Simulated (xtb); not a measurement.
C6H5CuO, charge +2, singlet, geometry from GFN2-xTB of the parent state (such geometries of metal compounds can be far from the true shape) (a state made from the parent by changing its charge); GFN1-xTB in xtb 6.7.1.

Here is a job for xtb.
```
$ xtb mol.xyz --gfn 1 --chrg 2 --uhf 0 --json

# file mol.xyz
13

Cu     0.18570993     0.08131519     0.31045826
C     -1.69158748    -0.52365510    -0.52738324
C     -0.70150524    -1.47033567    -0.87167620
C      0.28648960    -0.81046375    -1.63550854
C     -0.09297826     0.54404009    -1.76328993
C     -1.31549713     0.72129759    -1.07843083
H     -2.61114127    -0.73229888    -0.00827553
H     -0.73605161    -2.52519129    -0.66032254
H      1.13508477    -1.27547793    -2.10692370
H      0.41642099     1.28977982    -2.34892538
H     -1.89887404     1.62548294    -1.05188948
O      1.63071372     0.71402643     2.72612537
C      1.05895574     0.46367574     1.77029609
```

It wrote (shortened):

```
   ID    Z sym.   atoms
    1   29 Cu     1
    2    6 C      2-6, 13
    3    1 H      7-11
    4    8 O      12

           -------------------------------------------------
          |                Calculation Setup                |
           -------------------------------------------------

molecular fragmentation (1/2 indicates fragments):
1111111111122
# atoms in fragment 1/2:    11     2
 fragment masses (1/2) :      128.64       28.01
CMA distance (Bohr)    :   6.229
constraining FC (au)   :  0.0500

           -------------------------------------------------
          |                 G F N 1 - x T B                 |
           -------------------------------------------------

          ...................................................
          :                      SETUP                      :
          :.................................................:
          :  # basis functions                  48          :
          :  # atomic orbitals                  47          :
          :  # shells                           27          :
          :  # electrons                        44          :
          :  # halogen bonds                     0          :
          :  max. iterations                   250          :
          :  Hamiltonian                  GFN1-xTB          :
          :  restarted?                      false          :
          :  GBSA solvation                  false          :
          :  PC potential                    false          :
          :  electronic temp.          300.0000000     K    :
          :  accuracy                    1.0000000          :
          :  -> integral cutoff          0.2500000E+02      :
          :  -> integral neglect         0.1000000E-07      :
          :  -> SCF convergence          0.1000000E-05 Eh   :
          :  -> wf. convergence          0.2000000E-04 e    :
          :  Broyden damping             0.4000000          :
          :  net charge                          2          :
          :  unpaired electrons                  0          :
          ...................................................

 iter      E             dE          RMSdq      gap      omega  full diag
   1    -23.2959113 -0.232959E+02  0.107E+01    0.12       0.0  T
   2    -23.4285336 -0.132622E+00  0.621E+00    0.00       1.0  T
   3    -23.4607068 -0.321731E-01  0.466E+00    0.00       1.0  T
   4    -23.5878999 -0.127193E+00  0.123E+00    0.00       1.0  T
[...]
         :: total energy             -23.278519504951 Eh    ::
[...]
     4C     0.01790 -0.06677   1.104  2.879  0.000
     5C     0.01790 -0.06677   1.104  2.879  0.000
     6C     0.01790 -0.06677   1.104  2.879  0.000
     7H     0.15940  0.21520   0.841  0.000  0.000
     8H     0.15940  0.21520   0.841  0.000  0.000
     9H     0.15940  0.21520   0.841  0.000  0.000
    10H     0.15940  0.21520   0.841  0.000  0.000
    11H     0.15940  0.21520   0.841  0.000  0.000
    12O    -0.08985 -0.13951   1.710  4.380  0.000
    13C     0.40763  0.37269   1.274  2.318  0.000

Wiberg/Mayer (AO) data.
largest (>0.10) Wiberg bond orders for each atom

 ---------------------------------------------------------------------------
     #   Z sym  total        # sym  WBO       # sym  WBO       # sym  WBO
 ---------------------------------------------------------------------------
     1  29 Cu   2.553 --    13 C    0.919     2 C    0.301     4 C    0.301
                             5 C    0.301     6 C    0.301     3 C    0.301
     2   6 C    3.751 --     3 C    1.240     6 C    1.240     7 H    0.938
                             1 Cu   0.301
     3   6 C    3.751 --     2 C    1.240     4 C    1.240     8 H    0.938
                             1 Cu   0.301
     4   6 C    3.751 --     3 C    1.240     5 C    1.240     9 H    0.938
                             1 Cu   0.301
     5   6 C    3.751 --     6 C    1.240     4 C    1.240    10 H    0.938
                             1 Cu   0.301
     6   6 C    3.751 --     5 C    1.240     2 C    1.240    11 H    0.938
                             1 Cu   0.301
     7   1 H    0.968 --     2 C    0.938
     8   1 H    0.968 --     3 C    0.938
     9   1 H    0.968 --     4 C    0.938
    10   1 H    0.968 --     5 C    0.938
    11   1 H    0.968 --     6 C    0.938
    12   8 O    2.509 --    13 C    2.425
    13   6 C    3.364 --    12 O    2.425     1 Cu   0.919
 ---------------------------------------------------------------------------

Topologies differ in total number of bonds
Writing topology from bond orders to xtbtopo.mol

 dipole moment from electron density (au)
     X       Y       Z
  -0.4420  -0.1935  -0.7389  total (Debye):    2.243

           -------------------------------------------------
          | TOTAL ENERGY              -23.278519504951 Eh   |
          | GRADIENT NORM               0.155411644280 Eh/α |
          | HOMO-LUMO GAP               0.000000003087 eV   |
           -------------------------------------------------

normal termination of xtb
```
